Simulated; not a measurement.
Start from `C[S][Zn][CH3]` and change one element to get `C[O][Zn][CH3]`.

PBE0-D4/def2-TZVP geometries, multiplicity 1. Each molecule was computed in one conformer, which needn't be the lowest.

Scalar relativity is left out up to krypton.

| property | `C[S][Zn][CH3]` |
| --- | --- |
| HOMO–LUMO gap (PBE0/def2-TZVPP) / eV | 5.97 |
| HOMO–LUMO gap (PBE/def2-TZVPP) / eV | 4.04 |
| HOMO energy (B3LYP/def2-TZVPP) / eV | -6.27 |
| LUMO energy (PBE0/def2-TZVPP) / eV | -0.52 |
| HOMO energy (PBE/def2-TZVPP) / eV | -5.34 |
| LUMO energy (ωB97M-V/def2-TZVPP) / eV | 0.89 |

(1) What does the change do to each property? (Estimate.)

Answers

(1) The calculation gave: 
```json
{"property": "HOMO–LUMO gap (PBE0/def2-TZVPP) / eV", "`C[O][Zn][CH3]`": "6.85", "shift": "0.88"}
{"property": "HOMO–LUMO gap (PBE/def2-TZVPP) / eV", "`C[O][Zn][CH3]`": "4.57", "shift": "0.53"}
{"property": "HOMO energy (B3LYP/def2-TZVPP) / eV", "`C[O][Zn][CH3]`": "-6.87", "shift": "-0.60"}
{"property": "LUMO energy (PBE0/def2-TZVPP) / eV", "`C[O][Zn][CH3]`": "-0.25", "shift": "0.27"}
{"property": "HOMO energy (PBE/def2-TZVPP) / eV", "`C[O][Zn][CH3]`": "-5.61", "shift": "-0.27"}
{"property": "LUMO energy (ωB97M-V/def2-TZVPP) / eV", "`C[O][Zn][CH3]`": "1.07", "shift": "0.18"}
```

With PBE0 the HOMO falls by 0.60 eV and the LUMO rises by 0.27 eV, so the gap widens by about 0.87 eV. PBE moves the HOMO by -0.27 eV and ωB97M-V by -0.84 eV.

B3LYP here is the variant with VWN-RPA as its local correlation; programs differ in this.

Positive LUMOs are unbound, so they and the gaps depend on the basis.

Wall-clock times of runs on species here (10 atoms): PBE0-D4/def2-TZVPP single point (2 runs), 3.6 to 9 s each on 2 to 4 threads; PBE0-D4/def2-TZVP vibrational analysis (2 runs), 92 s to 2.2 min each on 2 to 4 threads, plus one NVIDIA H100 GPU for one of the runs. They ran on AMD EPYC 7R13 or Arm Neoverse V2. The hosts and some GPUs were shared with other jobs. The program was a development build.
